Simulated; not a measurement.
The lawrencium ion Lr84+, configuration [Ar] 3d1.

Calculated with a radial shooting solver on a logarithmic mesh with Libxc functionals: scalar-relativistic Kohn-Sham, BLYP, spin-polarised, spherical densities, finite nucleus; open shells are filled with parallel spins first (spin-orbit coupling, left out, can overturn this in heavy ions); Fermi nuclear charge, rms radius 5.95 fm (estimated from 0.836 A^(1/3) + 0.57 fm).

Energy parts (hartree):
| part | energy |
|---|---|
| total | -28299.6545 |
| kinetic | 37112.9050 |
| electron-nucleus | -67571.0666 |
| Hartree | 2448.7381 |
| exchange-correlation | -290.2310 |

Orbitals (lengths in bohr, moments of r in powers of bohr):
orbital,occ.,eigenvalue (hartree),<r^2>
1s up,1,-5937.357,0.0001868
1s down,1,-5937.353,0.0001868
2s up,1,-1385.748,0.002712
2s down,1,-1385.467,0.002711
2p up,3,-1156.148,0.002589
2p down,3,-1155.890,0.002588
3s up,1,-538.7260,0.01607
3s down,1,-538.3134,0.01608
3p up,3,-473.8653,0.01754
3p down,3,-473.4777,0.01756
3d up,1,-434.7086,0.01415
3d down,0,-434.2223,0.01417

The highest occupied level is 3d up at -11829.0 eV. For comparison, the ionisation energy in NIST's Atomic Spectra Database is 12120 eV (theoretical). In exact Kohn-Sham theory the highest level is minus the ionisation energy, but local and semilocal functionals leave it too shallow, through self-interaction and a potential that decays too fast; potentials with the right tail come closer. Summed over all electrons, <r^2> = 0.1729 bohr^2, which gives a Langevin (diamagnetic) susceptibility term of -0.137 x 10^-6 cm^3/mol. The density falls to 0.001 e/bohr^3 at r = 0.41 bohr. Spin moment in Bohr magnetons: 1. The spin density at the nucleus is -177.4 e/bohr^3 (1s -25.1, 2s -516.4, 3s 364.1). The electron density at the nucleus is 1.77e+07 e/bohr^3 (large components only).

Timing: the calculation behind this took 0.12 s of wall time on one thread (processor not recorded).
